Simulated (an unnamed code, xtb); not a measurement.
Stretching the B1–F4 bond in BFH4O (SMILES BF.O) (multiplicity 1 held, fragments rigid). Energies count from the point at 1.376 Å.
Geometry at that point (charge 0, multiplicity 1):
```xyz
7

B     -0.697     0.242     0.153
H     -0.933     0.391     1.321
H     -1.550    -0.179    -0.580
F      0.157     1.168    -0.401
O      0.346    -1.196     0.246
H      1.124    -0.971     0.776
H      0.663    -1.398    -0.646
```

R- and RO- levels are restricted; in cc, def2 and unpolarised 6-31G sets they are followed outwards from rest. Unrestricted levels (U-) break spin symmetry where that is lower. Active spaces are followed from a long bond inwards. Left out are points that failed, MP2 points that dive below the minimum, coupled-cluster points behind a jump of the amplitudes, small-basis points behind a change of solution, and semi-empirical points at long bonds. Curves can end on different states. The fall of R-CCSD(T) beyond 3.166 Å is a breakdown of that level on a restricted determinant, not a feature of the bond.

Correlated levels freeze the cores.

Programs: unnamed code (Gaussian basis) for Hartree–Fock, density functionals and correlated methods; xtb for the GFN methods. Values without a source in brackets are computed. The GFN methods have no spin term and hold the electronic entropy of 300 K.

Energies in kJ/mol.

| R (Å) | GFN2-xTB | U-MP2/cc-pVDZ | R-CCSD(T)/cc-pVDZ | U-CCSD(T)/cc-pVDZ | FIC-MRCISD+Q on CASSCF(6,4)/cc-pVDZ |
|---|---|---|---|---|---|
| 1.101 | 204 | 252 | 253 | 253 | 252 |
| 1.239 | 28 | 52 | 52 | 52 | 51 |
| 1.376 | 0 | 0 | 0 | 0 | 0 |
| 1.514 | 26 | 19 | 19 | 19 | 19 |
| 1.652 | 69 | 70 | 69 | 69 | 70 |
| 1.858 | 142 | 168 | 166 | 166 | 167 |
| 2.065 | 214 | 268 | 263 | 263 | 265 |
| 2.409 | 316 | 471 | 402 | 409 | 404 |
| 2.753 | 387 | 606 | 504 | 519 | 512 |
| 3.166 | 437 | 650 | 566 | 604 | 593 |
| 3.716 | 469 | 666 | 356 | 638 | 631 |
| 4.405 | left out | 670 | -1779 | 644 | 640 |

Doubts at one or more of the structures used: a spin-contaminated determinant (U-MP2/cc-pVDZ, U-CCSD(T)/cc-pVDZ); a restricted determinant that unrestricted orbitals would lower (R-CCSD(T)/cc-pVDZ); T1 above 0.05 (R-CCSD(T)/cc-pVDZ, U-CCSD(T)/cc-pVDZ); other coupled-cluster roots lie near (R-CCSD(T)/cc-pVDZ); active orbitals that take no part (FIC-MRCISD+Q on CASSCF(6,4)/cc-pVDZ).

The unnamed code is an electronic-structure program.
